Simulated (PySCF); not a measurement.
Intended: C$_{2}$H$_{7}$OSi, charge +1, singlet, geometry from GFN2-xTB (a state made from the parent by changing its charge), MP2/STO-3G (PySCF).

Here is a job for PySCF.
```python
from pyscf import gto, scf, mp

mol = gto.Mole()
mol.atom = '''
C     1.67949097   -0.76676134    0.18327706
Si   -0.01384229    0.00342203   -0.00057296
C    -1.71884048   -0.71343264    0.29720471
O     0.12960145    1.49782891   -0.48967204
H     1.86190981   -1.10141593    1.20434197
H     1.79771275   -1.63954169   -0.45869020
H     2.45639283   -0.04536099   -0.08014475
H    -2.32544050   -0.68947125   -0.61055378
H    -2.26099201   -0.14923794    1.05899161
H    -1.67905437   -1.74944905    0.63090419
H    -0.45745107    2.22510113
'''
mol.basis = 'sto-3g'
mol.charge = 1
mol.spin = 0
mol.verbose = 3
mol.build()

mf = scf.RHF(mol)
mf.kernel()

pt = mp.MP2(mf)
pt.kernel()
print('E(MP2) = %.10f' % pt.e_tot)
```

The log (banner, timings and long lists left out):

```
Traceback (most recent call last):
  File "input.py", line 21, in <module>
  File "site-packages/pyscf/gto/mole.py", line 2558, in build
  File "site-packages/pyscf/gto/mole.py", line 394, in format_atom
  File "site-packages/pyscf/gto/mole.py", line 394, in <listcomp>
  File "site-packages/pyscf/gto/mole.py", line 372, in str2atm
ValueError: Coordinates error in H    -0.45745107    2.22510113
```

Question: What went wrong, and how is it mended?

Answer: The z coordinate of atom 11 was lost. The run stops with an error: `ValueError: Coordinates error in H    -0.45745107    2.22510113`. Mend: give three coordinates.
```diff
 mol.atom = '''
-C     1.67949097   -0.76676134    0.18327706
-Si   -0.01384229    0.00342203   -0.00057296
-C    -1.71884048   -0.71343264    0.29720471
-O     0.12960145    1.49782891   -0.48967204
-H     1.86190981   -1.10141593    1.20434197
-H     1.79771275   -1.63954169   -0.45869020
-H     2.45639283   -0.04536099   -0.08014475
-H    -2.32544050   -0.68947125   -0.61055378
-H    -2.26099201   -0.14923794    1.05899161
-H    -1.67905437   -1.74944905    0.63090419
-H    -0.45745107    2.22510113
+    C     1.679491   -0.766761    0.183277
+    Si   -0.013842    0.003422   -0.000573
+    C    -1.718840   -0.713433    0.297205
+    O     0.129601    1.497829   -0.489672
+    H     1.861910   -1.101416    1.204342
+    H     1.797713   -1.639542   -0.458690
+    H     2.456393   -0.045361   -0.080145
+    H    -2.325441   -0.689471   -0.610554
+    H    -2.260992   -0.149238    1.058992
+    H    -1.679054   -1.749449    0.630904
+    H    -0.457451    2.225101   -0.702342
 '''
```
The mended run converges to -438.38287 Eh.
